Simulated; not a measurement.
The numbers below are computed, except where a source is named.
Question: All-electron atom: Bk+ in [Rn] 5f9 7s0.75 6f0.25 (fractional occupations, a model configuration). Level of theory: Dirac Kohn-Sham, PBE, spin-unpolarised, spherical densities, point nucleus; open shells are shared between the two j in proportion to 2j + 1 (a radial shooting solver on a logarithmic mesh with Libxc functionals). Some entries of the table are withheld. Estimate them.

| orbital | occ. | eigenvalue (eV) | <1/r> (bohr^-1) |
|---|---|---|---|
| 1s1/2 | 2 | (1) | 136.2 |
| 2s1/2 | 2 | (2) | 34.81 |
| 2p1/2 | 2 | -24296.63 | 34.64 |
| 2p3/2 | 4 | -19294.06 | 24.24 |
| 3s1/2 | 2 | -6463.572 | 12.56 |
| 3p1/2 | 2 | -6070.106 | 12.44 |
| 3p3/2 | 4 | -4901.224 | 9.677 |
| 3d3/2 | 4 | -4296.114 | 9.581 |
| 3d5/2 | 6 | -4066.802 | 9.058 |
| 4s1/2 | 2 | -1701.672 | 5.385 |
| 4p1/2 | 2 | -1522.072 | 5.265 |
| 4p3/2 | 4 | -1209.241 | 4.319 |
| 4d3/2 | 4 | (3) | (4) |
| 4d5/2 | 6 | (5) | (6) |
| 4f5/2 | 6 | -503.5638 | 3.712 |
| 4f7/2 | 8 | -488.2384 | 3.643 |
| 5s1/2 | 2 | -391.2694 | 2.425 |
| 5p1/2 | 2 | -318.9337 | 2.310 |
| 5p3/2 | 4 | -240.3022 | 1.951 |
| 5d3/2 | 4 | -135.3714 | 1.731 |
| 5d5/2 | 6 | -123.6896 | 1.658 |
| 6s1/2 | 2 | -61.8354 | 1.009 |
| 6p1/2 | 2 | -40.7577 | 0.8900 |
| 6p3/2 | 4 | -28.6171 | 0.7332 |
| 5f5/2 | 3.85714 | -11.8945 | 1.114 |
| 5f7/2 | 5.14286 | -10.4338 | 1.077 |
| 7s1/2 | 0.75 | -10.0424 | 0.3513 |
| 6d3/2 | 0 | -7.8612 | 0.4487 |
| 6d5/2 | 0 | -7.2440 | 0.4201 |
| 7p1/2 | 0 | -6.5427 | 0.2796 |
| 7p3/2 | 0 | -5.4678 | 0.2401 |
| 6f5/2 | 0.107143 | -1.7566 | 0.1020 |
| 6f7/2 | 0.142857 | -1.7537 | 0.1018 |

Answer: 
(1) 1s1/2 eigenvalue (eV): -132017.5
(2) 2s1/2 eigenvalue (eV): -25167.19
(3) 4d3/2 eigenvalue (eV): -928.9990
(4) 4d3/2 <1/r> (bohr^-1): 4.144
(5) 4d5/2 eigenvalue (eV): -872.6673
(6) 4d5/2 <1/r> (bohr^-1): 3.960

Run time: the calculation behind this took 0.28 s on one thread (processor not recorded).
